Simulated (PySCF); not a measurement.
C₆ coefficients of unlike pairs at PBE0

Calculated with PySCF 2.14 from the dipole response of each species, C₆(A,B) = (3/π) ∫ α_A(iu) α_B(iu) du, in atomic units, from isotropic polarisabilities. For ions this is the dispersion term alone; charge-induced terms of lower order in 1/R come first.

| species | configuration | basis | relativity | α (bohr³) | C₆ (like pair) |
| --- | --- | --- | --- | --- | --- |
| Sr⁺ | [Kr] 5s1 (2S) | def2-QZVPPD with the def2 core potential (28 electrons) (7s5p4d3f) | core potential | 101.8 | 907.9 |
| At⁺ | [Xe] 4f14 5d10 6s2 6p4 (3P) | aug-cc-pwCVTZ-DK3 (11s10p8d5f1g) | spin-free X2C | 23.99 | 240.2 |
| Cu³⁺ | [Ar] 3d8 (3F) | aug-cc-pVTZ-PP with ECP10MDF (6s6p5d3f2g) | core potential | 1.534 | 3.492 |
| Mo³⁺ | [Kr] 4d3 (4F) | aug-cc-pwCVDZ-PP with ECP28MDF (6s6p5d3f) | core potential | 5.742 | 25.40 |

Task: Estimate C₆ for Mo³⁺ with At⁺.

Result: The integral gives 75.21. The combination rule 2 C_A C_B / (C_A α_B/α_A + C_B α_A/α_B) gives 74.58 and the geometric mean 78.11.

No spin-orbit coupling is included, so At⁺, close to jj coupling, stand for model states.

The other pairs:

```
      pair     C₆
 Cu³⁺, At⁺  24.89
  At⁺, Sr⁺  379.3
 Cu³⁺, Sr⁺  31.01
Mo³⁺, Cu³⁺  8.976
 Mo³⁺, Sr⁺  104.1
```
